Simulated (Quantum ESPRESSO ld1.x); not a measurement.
Values are calculated unless marked as measured or tabulated.
Input file for ld1.x (Quantum ESPRESSO 7.5):

```
 &input
    zed=87.0,
    iswitch=1,
    rel=0,
    dft='SLA-VWN',
    config='[Kr]',
    prefix='ld1',
    max_out_wfc=37,
    file_charge='ld1.rho',
 /
```

Command: `OMP_NUM_THREADS=1 ld1.x < ld1.in > ld1.out`

Output (excerpt):

```
     Program LD1 v.7.5 starts

     --------------------------- All-electron run ----------------------------

     atomic number is 87.00
     dft =SLA-VWN   lsd =0 sic =0 latt =0  beta=0.20 tr2=1.0E-14
     Exchange-correlation= SLA-VWN
                           (   1   2   0   0   0   0   0)
     mesh =2009 r(mesh) =  99.29467 a.u. xmin = -7.00 dx = 0.00800
     1 Ry =  13.60569312 eV

     n l     nl                  e(Ry)          e(Ha)          e(eV)
     1 0     1S 1( 2.00)     -6763.8600     -3381.9300    -92027.0034
     2 0     2S 1( 2.00)     -1319.9992      -659.9996    -17959.5043
     2 1     2P 1( 6.00)     -1281.8387      -640.9194    -17440.3040
     3 0     3S 1( 2.00)      -463.0378      -231.5189     -6299.9498
     3 1     3P 1( 6.00)      -445.2466      -222.6233     -6057.8883
     4 0     4S 1( 2.00)      -226.0814      -113.0407     -3075.9947
     4 1     4P 1( 6.00)      -218.0621      -109.0310     -2966.8856
     3 2     3D 1(10.00)      -412.6634      -206.3317     -5614.5714

     final scf error:  2.2E-15 reached in  17 iterations

     Etot =  -41119.661098 Ry,  -20559.830549 Ha, -559461.490216 eV

     Ekin =   41112.547983 Ry,   20556.273991 Ha,  559364.711360 eV
     Encl =  -89633.332105 Ry,  -44816.666052 Ha,-1219523.610212 eV
     Eh   =    7960.161356 Ry,    3980.080678 Ha,  108303.512625 eV
     Exc  =    -559.038332 Ry,    -279.519166 Ha,   -7606.103990 eV
```

Run on one thread of a shared host, so times are rough (Intel(R) Xeon(R) Processor @ 2.60GHz): 0.31 s of CPU time, 1.4 s wall, 17 iterations on 2009 mesh points.
